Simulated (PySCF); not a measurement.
Species: Hf(C5H4CCH)Cl3, C7H5Cl3Hf (singlet state).
Structure used (PBE0-D3(BJ)/def2-SVP), in Å, numbered top down from 1:
```
atom  x, y, z in Å
Hf1   -0.1472    0.4765   -1.4643
C2     0.2332   -0.5661    0.7771
C3     0.8635   -1.8402    0.7897
C4     1.3970   -2.9289    0.7954
C5    -1.1700   -0.3219    0.6717
C6    -1.3677    1.0748    0.6374
C7    -0.0988    1.7056    0.7176
C8     0.8888    0.7012    0.8044
H9     1.8708   -3.8935    0.7961
H10   -1.9370   -1.0922    0.6160
H11   -2.3269    1.5824    0.5420
H12    0.0814    2.7799    0.6932
H13    1.9657    0.8479    0.8676
Cl14   2.0729    0.4831   -2.2456
Cl15  -1.1699    2.3371   -2.4731
Cl16  -1.1902   -1.3796   -2.4588
```

The closed-shell ground state was solved at several levels (PySCF, density fitting, gas phase). Atoms past krypton carry effective core potentials; spin–orbit coupling is left out.

```tsv
level	basis functions	total energy (Eh)	HOMO (eV)	LUMO (eV)	gap (eV)	dipole (D)
B3LYP/pcSseg-1 (def2-TZVP on Hf)	256	-1698.5692	-7.29	-2.19	5.10	3.78
PBE0/pcSseg-1 (def2-TZVP on Hf)	256	-1697.7179	-7.55	-2.04	5.51	3.87
```

(1) Estimate the row for B3LYP/def2-SVPD, a basis of 296 functions; the other rows only guide the guess.

(2) Over all these levels, which gives the widest orbital gap and which the narrowest?

(3) How far do the dipole and the HOMO energy spread over the levels?

Answers

(1) Total energy -1698.0334 Eh, HOMO -7.30 eV, LUMO -2.28 eV, gap 5.02 eV, dipole 3.85 D.

(2) PBE0/pcSseg-1 (def2-TZVP on Hf) (global hybrid, 25 % exact exchange) has the widest, 5.51 eV, and B3LYP/def2-SVPD (global hybrid, 20 % exact exchange) the narrowest, 5.02 eV. Functional and basis both differ between the two, so the spread mixes both effects.

(3) The dipole runs from 3.78 to 3.87 D (mean 3.84 D) and the HOMO from -7.55 to -7.29 eV.

Wall time of the runs with 16 atoms in the input: B3LYP/pcSseg-1 Hf:def2-TZVP NMR shielding, 92 s; PBE0/pcSseg-1 Hf:def2-TZVP NMR shielding, 2.2 min; TDDFT B3LYP/def2-SVPD, 18 min. They ran on one thread of AMD EPYC. Each time covers all that its run computed. The hosts were shared, so the times are rough.
